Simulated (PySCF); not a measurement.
Several orderings of computed values.

Species are written as SMILES; each is one conformer at its optimised geometry, gas phase, non-relativistic unless stated. Electronic properties by PySCF.

The conformers computed, where there is a choice (atom-mapped SMILES and torsion angles):
- `[CH3:1][CH2:2][C@H:3]([F:4])[C:5]#[N:6]`: C1–C2–C3–F4 -66°
- `[CH3:1]/[N:2]=[CH:3]\[SiH2:4][S:5][CH3:6]`: N2–C3–Si4–S5 67°, C3–Si4–S5–C6 171°
- `[CH3:1][S:2][SiH2:3][SiH2:4][SiH2:5][SiH3:6]`: C1–S2–Si3–Si4 -176°, S2–Si3–Si4–Si5 30°, Si3–Si4–Si5–Si6 41°

Task: Rank by HOMO–LUMO gap, highest first (PBE0/def2-SVPD at GFN2-xTB geometries).
A. `CC[C@H](F)C#N`
B. `ClCC#CC=C`
C. `C1(C=C/1C)=C\Cl`
D. `C/N=C\[SiH2]SC`

Result: A (9.41 eV), B (6.13 eV), D (5.70 eV), C (5.38 eV).

Task: Rank by lowest singlet excitation, highest first (TDDFT PBE0/def2-SVPD at GFN2-xTB geometries).
A. `C=CC#CCCl`
B. `CC1=CC/1=C/Cl`
C. `CS[SiH2][SiH2][SiH2][SiH3]`
D. `N#C[C@@H](F)CC`
E. `C/N=C\[SiH2]SC`

Result: D (7.33 eV), A (5.19 eV), C (4.84 eV), B (4.30 eV), E (3.92 eV).

Task: By how much do the two ends of that ranking differ?

Result: By 3.41 eV, between `CC[C@H](F)C#N` and `C/N=C\[SiH2]SC`.

Task: Rank by lowest triplet excitation (Tamm–Dancoff), lowest first (TDA PBE0/def2-SVPD at GFN2-xTB geometries).
A. `CC[C@H](F)C#N`
B. `CS[SiH2]/C=N\C`
C. `CS[SiH2][SiH2][SiH2][SiH3]`
D. `CC1=CC/1=C/Cl`

Result: B (3.11 eV), D (3.32 eV), C (4.62 eV), A (6.27 eV).

Task: Rank by static isotropic polarisability, lowest first (PBE0/def2-SVPD at GFN2-xTB geometries).
A. `C=CC#CCCl`
B. `CC1=CC/1=C/Cl`
C. `CC[C@H](F)C#N`
D. `CS[SiH2][SiH2][SiH2][SiH3]`
E. `C/N=C\[SiH2]SC`

Result: C (52.9 au), B (73.0 au), A (79.9 au), E (94.3 au), D (152.8 au).

Task: Rank by HOMO energy, highest first (PBE0/def2-SVPD at GFN2-xTB geometries).
A. `CS[SiH2][SiH2][SiH2][SiH3]`
B. `CC[C@H](F)C#N`
C. `CC1=CC/1=C/Cl`
D. `C=CC#CCCl`

Result: C (-5.92 eV), A (-6.74 eV), D (-7.18 eV), B (-9.68 eV).

Task: Rank by electronic spatial extent ⟨r²⟩ about the centre of nuclear charge, lowest first (PBE0/def2-SVPD at GFN2-xTB geometries).
A. `CC[C@H](F)C#N`
B. `C/N=C\[SiH2]SC`
C. `CC1=CC/1=C/Cl`
D. `CS[SiH2][SiH2][SiH2][SiH3]`

Result: A (650 bohr²), C (842 bohr²), B (1167 bohr²), D (2208 bohr²).

Timing: 5 timed runs behind this (TDDFT PBE0/def2-SVPD; inputs of 11 to 18 atoms) took 29 to 92 s of wall time each (median 48 s), on one thread of Arm Neoverse N1 or Intel Xeon at 2.5 GHz (where recorded). Some hosts were shared with other jobs.
